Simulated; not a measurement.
Species: the radium ion Ra10+. Configuration: [Xe] 4f14 5d10. Calculated with a radial shooting solver on a logarithmic mesh with Libxc functionals: scalar-relativistic Kohn-Sham, LDA (Slater exchange, VWN5 correlation), spin-polarised, spherical densities, finite nucleus; Fermi nuclear charge, rms radius 5.7211 fm.

Unscreened Slater integrals over Kohn-Sham orbitals (eV). They are taken over the spin-up orbitals.

| integral | value |
|---|---|
| F0(5d,5d) | 25.440 |
| F2(5d,5d) | 13.575 |
| F4(5d,5d) | 9.2544 |
| F0(5d,5p) | 27.341 |
| F2(5d,5p) | 14.318 |
| G1(5d,5p) | 17.804 |
| G3(5d,5p) | 11.233 |
| F0(5d,5s) | 28.475 |
| G2(5d,5s) | 12.446 |
| F0(5d,4f) | 32.177 |
| F2(5d,4f) | 8.6400 |
| F4(5d,4f) | 4.1942 |
| G1(5d,4f) | 2.5230 |
| G3(5d,4f) | 2.6087 |
| G5(5d,4f) | 2.1648 |
| F0(5p,5p) | 29.892 |
| F2(5p,5p) | 16.164 |
| F0(5p,5s) | 31.509 |
| G1(5p,5s) | 21.003 |
| F0(5p,4f) | 36.801 |
| F2(5p,4f) | 11.513 |
| G2(5p,4f) | 3.7285 |
| G4(5p,4f) | 3.3659 |
| F0(5s,5s) | 33.541 |
| F0(5s,4f) | 40.442 |
| G3(5s,4f) | 4.8519 |
| F0(4f,4f) | 63.926 |
| F2(4f,4f) | 32.686 |
| F4(4f,4f) | 21.036 |
| F6(4f,4f) | 15.295 |

Cost: the calculation behind this took 0.28 s of wall time on one thread (processor not recorded).
